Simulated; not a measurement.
Species: Pa2+. Configuration: [Kr] 4d10 4f14 5s2 5p(up 3, down 2) 5d10 5f2 6s2 6p6 7s2 (not the ground configuration).

Method: scalar-relativistic Kohn-Sham, r2SCAN, spin-polarised, spherical densities, finite nucleus; open shells are filled with parallel spins first (spin-orbit coupling, left out, can overturn this in heavy ions); meta-GGA in the generalised Kohn-Sham scheme; Fermi nuclear charge, rms radius 5.6995 fm; computed with a radial shooting solver on a logarithmic mesh with Libxc functionals.

Energy parts (hartree):
part                       energy
total                 -27185.6928
kinetic                31793.4737
electron-nucleus      -68572.1641
Hartree                10054.6202
exchange-correlation    -461.6227

Orbitals (lengths in bohr, moments of r in powers of bohr):
| orbital | occ. | eigenvalue (hartree) | <r^2> | <r> |
|---|---|---|---|---|
| 1s up | 1 | -4154.472 | 0.0002702 | 0.01388 |
| 1s down | 1 | -4154.457 | 0.0002702 | 0.01388 |
| 2s up | 1 | -775.7882 | 0.004040 | 0.05826 |
| 2s down | 1 | -775.7847 | 0.004040 | 0.05826 |
| 2p up | 3 | -647.3697 | 0.003592 | 0.05412 |
| 2p down | 3 | -647.3608 | 0.003592 | 0.05412 |
| 3s up | 1 | -196.4668 | 0.02584 | 0.1502 |
| 3s down | 1 | -196.4514 | 0.02584 | 0.1502 |
| 3p up | 3 | -160.5796 | 0.02760 | 0.1542 |
| 3p down | 3 | -160.5624 | 0.02760 | 0.1542 |
| 3d up | 5 | -128.7559 | 0.02300 | 0.1403 |
| 3d down | 5 | -128.7404 | 0.02300 | 0.1403 |
| 4s up | 1 | -50.79891 | 0.1197 | 0.3258 |
| 4s down | 1 | -50.78114 | 0.1197 | 0.3258 |
| 4p up | 3 | -39.02251 | 0.1392 | 0.3501 |
| 4p down | 3 | -39.00768 | 0.1391 | 0.3501 |
| 4d up | 5 | -26.90160 | 0.1524 | 0.3639 |
| 4d down | 5 | -26.88468 | 0.1523 | 0.3638 |
| 4f up | 7 | -14.01120 | 0.1537 | 0.3620 |
| 4f down | 7 | -13.98785 | 0.1534 | 0.3618 |
| 5s up | 1 | -12.00963 | 0.5193 | 0.6820 |
| 5s down | 1 | -11.90821 | 0.5178 | 0.6809 |
| 5p up | 3 | -8.38192 | 0.6553 | 0.7645 |
| 5p down | 2 | -8.26981 | 0.6545 | 0.7639 |
| 5d up | 5 | -4.44842 | 0.9085 | 0.8949 |
| 5d down | 5 | -4.33791 | 0.9121 | 0.8962 |
| 5f up | 2 | -0.88455 | 2.189 | 1.352 |
| 5f down | 0 | -0.80320 | 2.322 | 1.387 |
| 6s up | 1 | -2.49758 | 2.415 | 1.472 |
| 6s down | 1 | -2.44114 | 2.455 | 1.484 |
| 6p up | 3 | -1.56088 | 3.498 | 1.767 |
| 6p down | 3 | -1.52112 | 3.571 | 1.785 |
| 7s up | 1 | -0.63089 | 12.69 | 3.383 |
| 7s down | 1 | -0.61950 | 13.08 | 3.435 |

The highest occupied level is 7s down at -16.857 eV. The configuration is held as typed, so some empty levels lie below it. The electron density at the nucleus is 6.296e+06 e/bohr^3 (large components only). Spin moment in Bohr magnetons: 3. The density falls to 0.001 e/bohr^3 at r = 4.77 bohr.

Timing: the calculation behind this took 0.41 s of wall time on one thread (processor not recorded).
